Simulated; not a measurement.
CH5GeInS, SMILES `[CH3][In]1[S][GeH2]1`, relaxed with RKS PBE0-D4/def2-TZVP from a GFN2-xTB geometry. The force threshold is 0.005 eV/Å; the program also tests the step.

The species carries charge 0 and has multiplicity 1. In: def2 effective core potential.

Start:

```xyz
9

C    -0.664   -1.124   -1.911
In    0.644   -0.014   -0.424
S     2.158    1.199    0.876
Ge    0.014    0.702    2.179
H    -0.866   -2.113   -1.505
H    -1.588   -0.560   -2.015
H    -0.144   -1.195   -2.864
H     0.802    0.865    3.520
H    -0.357    2.239    2.143
```

```tsv
step	energy (eV)	largest force (eV/Å)	largest move (Å)
1	-73634.9338	1.011	0.000
2	-73635.2985	0.683	0.190
3	-73635.4042	1.067	0.168
4	-73635.5304	0.484	0.152
5	-73635.6180	0.264	0.193
6	-73635.6598	0.253	0.195
7	-73635.6727	0.412	0.194
8	-73635.6848	0.323	0.113
9	-73635.7007	0.092	0.060
10	-73635.7033	0.062	0.016
11	-73635.7039	0.041	0.024
12	-73635.7042	0.016	0.009
13	-73635.7042	0.006	0.004
14	-73635.7042	0.002	0.002
```

End:

```xyz
9

C    -0.608   -1.136   -1.841
In   -0.189   -0.100   -0.032
S     1.924    1.101    0.462
Ge    0.364    1.135    2.077
H    -0.758   -2.194   -1.622
H    -1.517   -0.734   -2.288
H     0.231   -1.012   -2.523
H     0.763    0.411    3.375
H    -0.210    2.528    2.391
```

It took 43 s on 4 threads of an Intel Xeon Platinum 8488C on a shared host, with 0.68 GiB of host memory at the peak.
